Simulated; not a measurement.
Values are calculated unless marked as measured or tabulated.
Ionisation ladder of phosphorus, from P I to P X. Each ion is in the ground configuration listed by NIST, and IE = E(next ion) - E(this ion). Level of theory: non-relativistic Kohn-Sham, TPSS, spin-polarised, spherical densities, point nucleus; open shells are filled with parallel spins first; meta-GGA in the generalised Kohn-Sham scheme (a radial shooting solver on a logarithmic mesh with Libxc functionals).

species	configuration	E (hartree)	IE, Delta-SCF (eV)	IE, NIST (eV)	kind	error (eV)
P I	[Ne] 3s2 3p3	-341.29632	10.678	10.487	exp.	+0.191
P II	[Ne] 3s2 3p2	-340.90393	19.964	19.769	semi-emp.	+0.194
P III	[Ne] 3s2 3p1	-340.17027	30.075	30.203	exp.	-0.128
P IV	[Ne] 3s2	-339.06503	51.036	51.444	exp.	-0.408
P V	[Ne] 3s1	-337.18949	65.083	65.025	exp.	+0.058
P VI	[Ne]	-334.79772	221.22	220.43	semi-emp.	+0.8
P VII	[He] 2s2 2p5	-326.66793	264.19	263.6	semi-emp.	+0.6
P VIII	[He] 2s2 2p4	-316.95916	308.18	309.6	semi-emp.	-1.4
P IX	[He] 2s2 2p3	-305.63372	373.78	372.3	semi-emp.	+1.5
P X	[He] 2s2 2p2	-291.89762	425.75	424.4	semi-emp.	+1.3

Reference values: NIST Atomic Spectra Database (exp. = measured, semi-emp. = semi-empirical, theory = theoretical value adopted there). The ionisation energy per charge of the ion left behind rises most, in proportion, at P VI ([Ne]), from 13.017 to 36.870 eV. Against the entries that are not theoretical the mean signed error is +0.3 % and the largest +1.8 %. Open shells are spherical and high-spin; term and fine-structure splittings are not resolved.

Cost: 11 timed runs behind this took 0.06 to 3.2 s of wall time each (median 0.09 s), on one thread (processor not recorded).
